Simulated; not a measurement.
Task: Bh3+, configuration [Rn] 5f14 6d4. All-electron calculation, non-relativistic Kohn-Sham, PBEsol, spin-polarised, spherical densities, point nucleus; open shells are filled with parallel spins first (spin-orbit coupling, left out, can overturn this in heavy ions); relativity is left out, which matters for an element this heavy. Program: a radial shooting solver on a logarithmic mesh with Libxc functionals. Some entries of the table are withheld. Estimate them.

orbital,occ.,eigenvalue (hartree),r(max) (bohr),<r^2> (bohr^2)
1s down,1,-5051.798,0.009381,0.0002662
1s up,1,-5051.798,0.009381,0.0002662
2s up,1,-904.3421,0.05055,0.004042
2s down,1,-904.3368,0.05055,0.004042
2p up,3,-879.4672,0.03904,0.002956
2p down,3,-879.4630,0.03904,0.002956
3s up,1,-240.3118,0.1353,0.02380
3s down,1,-240.3098,0.1353,0.02380
3p up,3,-227.7113,0.1264,0.02155
3p down,3,-227.7094,0.1264,0.02155
3d up,5,-204.1349,0.09786,0.01608
3d down,5,-204.1317,0.09786,0.01608
4s up,1,-66.42790,0.2895,0.1015
4s down,1,-66.42473,0.2895,0.1015
4p up,3,-60.29721,0.2850,0.1003
4p down,3,-60.29380,0.2851,0.1003
4d up,5,-48.77696,0.2709,0.09601
4d down,5,-48.77287,0.2709,0.09600
4f up,7,-32.57140,0.2233,0.08310
4f down,7,-32.56756,0.2233,0.08309
5s up,1,-16.08790,0.5723,0.3957
5s down,1,-16.08067,0.5723,0.3957
5p up,3,-13.47724,0.5827,0.4199
5p down,3,-13.47003,0.5828,0.4198
5d up,5,-8.76947,0.6062,0.4845
5d down,5,-8.76145,0.6062,0.4839
6s up,1,-3.21681,(1),1.874
6s down,1,-3.14452,(2),1.845
5f up,7,-2.91336,0.6644,0.7289
5f down,7,-2.89689,0.6641,0.7197
6p up,3,-2.42424,(3),2.262
6p down,3,-2.33996,(4),2.226
6d up,4,-1.22850,1.576,(5)
6d down,0,-1.12668,1.559,(6)

Result: 
(1) 6s up r(max) (bohr): 1.192
(2) 6s down r(max) (bohr): 1.185
(3) 6p up r(max) (bohr): 1.281
(4) 6p down r(max) (bohr): 1.272
(5) 6d up <r^2> (bohr^2): 3.855
(6) 6d down <r^2> (bohr^2): 3.892

Run time: the calculation behind this needed 0.28 s (wall time) on one thread (processor not recorded).
